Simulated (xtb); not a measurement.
C$_{3}$F$_{5}$ (SMILES F[C](F)C(F)=C(F)F), doublet, geometry from GFN2-xTB.

Input for xtb:
```
$ xtb mol.xyz --gfn 1 --uhf 1 --json

# file mol.xyz
8

F      2.31105681    -0.60630354     0.44802213
C      1.21661307    -0.19266073    -0.15737279
F      1.43520919     0.16637079    -1.40914534
C     -0.02232275    -0.14002458     0.44908467
F     -0.08594854    -0.53913187     1.72909540
C     -1.20234980     0.28213038    -0.12957288
F     -1.29668040     0.70258278    -1.37774912
F     -2.35826408     0.31018513     0.50168426
```

What does this run give for the partial charges in atom order, total energy, dipole moment?


```
Item                                                                                                 Value
-----------------------------  ---------------------------------------------------------------------------
partial charges in atom order  F1 -0.19, C2 0.42, F3 -0.20, C4 0.17, F5 -0.22, C6 0.42, F7 -0.20, F8 -0.19
total energy                                                                                   -31.9488 Eh
dipole moment                                                                                       0.25 D
```
